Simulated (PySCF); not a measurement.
Ionisation energy along the 9-electron series

Calculated with PySCF 2.14 and a two-component X2C-1e Hamiltonian (Gaussian nucleus, no Breit or QED terms), each ion in its own even-tempered basis scaled to its charge; GMP2 freezes nothing and drops the highest virtual spinors. Values in eV. NIST values: (m) measured, (s) semi-empirical, (t) theoretical.

| ion | configuration | GHF (spin-free) | GMP2 (spin-free) | GHF (screened spin-orbit) | GMP2 (screened spin-orbit) | NIST |
| --- | --- | --- | --- | --- | --- | --- |
| No(93+) | [He] 2s2 2p5 | 33844.1 | 33846.1 | 32218.4 | 32220.3 | 32200 ± 400 (t) |
| Lr(94+) | [He] 2s2 2p5 | 34609.7 | 34611.7 | 32912.1 | 32913.9 | 32900 ± 400 (t) |
| Rf(95+) | [He] 2s2 2p5 | 35386.0 | 35388.0 | 33613.7 | 33615.6 | 33600 ± 400 (t) |

Between Z = 102 and Z = 104 the GMP2 (screened spin-orbit) value grows as Z to the power 2.18.
